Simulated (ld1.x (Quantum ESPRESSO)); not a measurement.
Scattering properties, ultrasoft potential for N

- Element: N (Z = 7)
- Generator: ld1.x (Quantum ESPRESSO) 7.5
- Type: ultrasoft
- Functional: PBE
- Relativity: non-relativistic
- Frozen core: [He]
- Valence charge: 5
- Reference configuration: 2s2 2p3
- Partial waves: 2s (bound): rcut 0.75, rcutus 1.00 bohr; 2s channel at -0.75 Ry: rcut 0.75, rcutus 1.00 bohr; 2p (bound): rcut 1.70, rcutus 2.10 bohr; 2p channel at 0.75 Ry: rcut 1.70, rcutus 2.10 bohr; 3d channel at 0.1 Ry: rcut 1.55, rcutus 1.90 bohr; 3d channel at 0.75 Ry: rcut 1.55, rcutus 1.90 bohr
- Local potential: all-electron potential smoothed inside 0.95 bohr (lloc = -1)
- Core correction: Bessel-smoothed model core inside 0.90 bohr
- Augmentation charge: PSQ, inside the norm-conserving radii

The phase is arctan(r·u′/u) with u = r·R(r), unwrapped; energies in Ry, scanned from -3 to 5 Ry. A pole is an energy at which the radial function vanishes at the test radius. The pseudo phase is shifted by a multiple of π to meet the all-electron one at the reference energy, and phase errors are pseudo minus all-electron; the curves can meet again beyond the range given. Levels narrower than the energy grid can be missing from the lists of poles.

```csv
channel,radius (bohr),reference energy (Ry),"poles, all-electron","poles, pseudo",unbroken range about the reference energy with phases within 0.05 rad,phase error 1 Ry above the reference energy (rad)
s,2.31,-1.36,-0.99,-0.99,the whole range,-0.000
p,2.31,-0.52,-0.08,"-0.09, 1.66",below 1.2,-0.002
d,2.31,0.10,4.06,3.99,above -1.6,-0.000
```

The ghost test of this file was not conclusive. Its overlap operator is not positive definite in a basis up to 400 Ry (lowest eigenvalue p -0.33, d -9.10), so the file is unfit for use: the generalised eigenproblem breaks down once the basis is large enough, and its test numbers describe a broken file.

Phases in the p channel:

| E (Ry) | all-electron | pseudo |
| --- | --- | --- |
| -3.00 | 1.305 | 1.284 |
| -2.76 | 1.291 | 1.270 |
| -2.52 | 1.274 | 1.253 |
| -2.28 | 1.254 | 1.232 |
| -2.04 | 1.228 | 1.205 |
| -1.80 | 1.193 | 1.169 |
| -1.56 | 1.143 | 1.118 |
| -1.32 | 1.062 | 1.036 |
| -1.08 | 0.907 | 0.879 |
| -0.84 | 0.492 | 0.464 |
| -0.60 | -0.636 | -0.638 |
| -0.36 | -1.320 | -1.323 |
| -0.12 | -1.549 | -1.554 |
| 0.12 | -1.663 | -1.668 |
| 0.36 | -1.739 | -1.743 |
| 0.60 | -1.803 | -1.803 |
| 0.84 | -1.864 | -1.864 |
| 1.08 | -1.931 | -1.944 |
| 1.32 | -2.012 | -2.131 |
| 1.56 | -2.120 | -4.238 |
| 1.80 | -2.276 | -4.889 |
| 2.04 | -2.519 | -5.009 |
| 2.28 | -2.898 | -5.085 |
| 2.52 | -3.382 | -5.154 |
| 2.76 | -3.802 | -5.226 |
| 3.00 | -4.079 | -5.308 |
| 3.24 | -4.252 | -5.405 |
| 3.48 | -4.366 | -5.523 |
| 3.72 | -4.446 | -5.669 |
| 3.96 | -4.504 | -5.848 |
| 4.20 | -4.549 | -6.060 |
| 4.44 | -4.586 | -6.293 |
| 4.68 | -4.616 | -6.525 |
| 4.92 | -4.641 | -6.735 |

Timing: the calculation behind this took 1 s on one thread (processor not recorded).
